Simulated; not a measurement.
The numbers below are computed, except where a source is named.
Problem. These are the eigenvalues of the occupied orbitals of an atom or ion with whole-number occupations (eV). Level of theory: scalar-relativistic Kohn-Sham, r2SCAN, spin-polarised, spherical densities, finite nucleus; meta-GGA in the generalised Kohn-Sham scheme; Fermi nuclear charge, rms radius of each element as measured or else 0.836 A^(1/3) + 0.57 fm (a radial shooting solver on a logarithmic mesh with Libxc functionals).

1s up: -135715.3
1s down: -135715.2
2s up: -26116.71
2s down: -26116.69
2p up: -21199.44
2p down: -21199.38
3s up: -6804.909
3s down: -6803.327
3p up: -5455.801
3p down: -5454.118
3d up: -4393.094
3d down: -4391.795
4s up: -1866.385
4s down: -1865.615
4p up: -1425.346
4p down: -1424.853
4d up: -1018.662
4d down: -1018.027
4f up: -603.1966
4f down: -601.8527
5s up: -491.6979
5s down: -487.2591
5p up: -352.2929
5p down: -346.3419
5d up: -213.8475
5d down: -206.7889
6s up: -135.1759
6s down: -128.9425
6p up: -97.3061
6p down: -92.5753
5f up: -84.7304

Which element is it, and in what charge state? The configuration may be excited. Open shells, if any, are filled with parallel spins first.

Solution. Z = 98, californium, charge +6: Cf6+ in [Hg] 5f7 6p5. The list shows which subshells hold electrons but not how many an open one holds; the 1s level, -4987.4 hartree, gives Z - s = 99.9 by -(Z - s)^2/2, which with screening and relativity narrows Z to a few neighbours, and the depths of the outer levels then fix element, charge and occupations together.

Time and hardware: the run behind this took 0.62 s on one thread (processor not recorded).
